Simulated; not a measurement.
The numbers below are computed, except where a source is named.
At III, configuration [Hg] 6p3. Code: a radial shooting solver on a logarithmic mesh with Libxc functionals. Model: Dirac Kohn-Sham, PW91, spin-unpolarised, spherical densities, point nucleus; open shells are shared between the two j in proportion to 2j + 1.

Normalised radial functions P(r) = r R(r) (large component), r in bohr:

r           5d3/2    6p1/2    6d3/2
0.003394   0.0006   0.0198   0.0002
0.003983   0.0009   0.0236   0.0002
0.004674   0.0013   0.0283   0.0003
0.005485   0.0019   0.0339   0.0005
0.006436   0.0028   0.0407   0.0007
0.007493   0.0040   0.0481   0.0011
0.008793   0.0059   0.0573   0.0016
0.01032    0.0087   0.0677   0.0023
0.01211    0.0128   0.0793   0.0034
0.01421    0.0186   0.0918   0.0050
0.01668    0.0270   0.1044   0.0072
0.01957    0.0387   0.1161   0.0103
0.02297    0.0551   0.1253   0.0147
0.02695    0.0772   0.1299   0.0206
0.03163    0.1064   0.1273   0.0283
0.03711    0.1437   0.1145   0.0383
0.04321    0.1867   0.0908   0.0497
0.0507     0.2389   0.0522   0.0636
0.0595     0.2945   0.0006   0.0783
0.06982    0.3465  -0.0595   0.0921
0.08194    0.3843  -0.1191   0.1021
0.09616    0.3936  -0.1649   0.1044
0.1128     0.3590  -0.1814   0.0949
0.1324     0.2678  -0.1554   0.0702
0.1554     0.1167  -0.0823   0.0296
0.1824    -0.0822   0.0276  -0.0235
0.2123    -0.2863   0.1415  -0.0777
0.2491    -0.4705   0.2331  -0.1258
0.2924    -0.5685   0.2566  -0.1499
0.3431    -0.5352   0.1886  -0.1378
0.4026    -0.3540   0.0375  -0.0854
0.4725    -0.0479  -0.1540  -0.0001
0.5544     0.3241  -0.3208   0.1001
0.6507     0.6828  -0.3981   0.1903
0.7635     0.9524  -0.3462   0.2458
0.896      1.0828  -0.1662   0.2484
1.052      1.0645   0.0993   0.1919
1.224      0.9363   0.3698   0.0897
1.437      0.7347   0.6094  -0.0535
1.686      0.5181   0.7556  -0.2124
1.978      0.3275   0.7892  -0.3645
2.322      0.1838   0.7196  -0.4880
2.724      0.0903   0.5783  -0.5643
3.197      0.0380   0.4087  -0.5826
3.752      0.0134   0.2528  -0.5455
4.403      0.0039   0.1366  -0.4670
5.167      0.0009   0.0630  -0.3561
6.015      0.0002   0.0246  -0.2348
7.058      0.0000   0.0073  -0.1300
8.283      0.0000   0.0017  -0.0618
9.72       0.0000   0.0003  -0.0246
11.41      0.0000   0.0000  -0.0079
13.39      0.0000   0.0000  -0.0020

5d3/2: eigenvalue -60.857 eV, 2 radial nodes at r = 0.171, 0.483 bohr, <r> = 1.10 bohr, 90 % of the charge inside 1.63 bohr. 6p1/2: eigenvalue -25.918 eV, 4 radial nodes at r = 0.0596, 0.176, 0.416, 0.994 bohr, <r> = 2.18 bohr, 90 % of the charge inside 3.16 bohr. 6d3/2 (empty): eigenvalue -10.349 eV, 3 radial nodes at r = 0.170, 0.473, 1.36 bohr, <r> = 3.64 bohr, 90 % of the charge inside 5.35 bohr.

Cost: the calculation behind this took 0.24 s (wall time) on one thread (processor not recorded).
